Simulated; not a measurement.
Results of a calculation; reference values are marked as such.
Polarisability of the einsteinium ion Es3+, [Rn] 5f10, at imaginary frequency. Code: a radial shooting solver on a logarithmic mesh with Libxc functionals. Model: scalar-relativistic Kohn-Sham, LDA (Slater exchange, Perdew-Wang correlation), spin-polarised, spherical densities, finite nucleus; open shells are filled with parallel spins first (spin-orbit coupling, left out, can overturn this in heavy ions); Fermi nuclear charge, rms radius 5.85 fm (estimated from 0.836 A^(1/3) + 0.57 fm). Response by self-consistent Sternheimer equations with the Hartree and adiabatic LDA kernel, the relativistic mass of each level held fixed and spin-orbit coupling left out.

w (hartree),alpha1(iw) (bohr^3)
0.00266,7.256
0.0143,7.254
0.0360,7.243
0.0697,7.206
0.118,7.118
0.186,6.940
0.280,6.626
0.413,6.144
0.605,5.471
0.892,4.581
1.35,3.480
2.12,2.295
3.59,1.245
6.94,0.4961
17.5,0.1134

Static values: alpha1 = 7.256 bohr^3 (1.075 angstrom^3; uncoupled 15.94). C6 = 51.43, triple-dipole C9 = 252.0 atomic units. One-pole (London) frequency 4 C6 / (3 alpha1^2) = 1.302 hartree, against 1.209 for minus the highest occupied eigenvalue.

The calculation behind this took 2 s of wall time on one thread (processor not recorded).
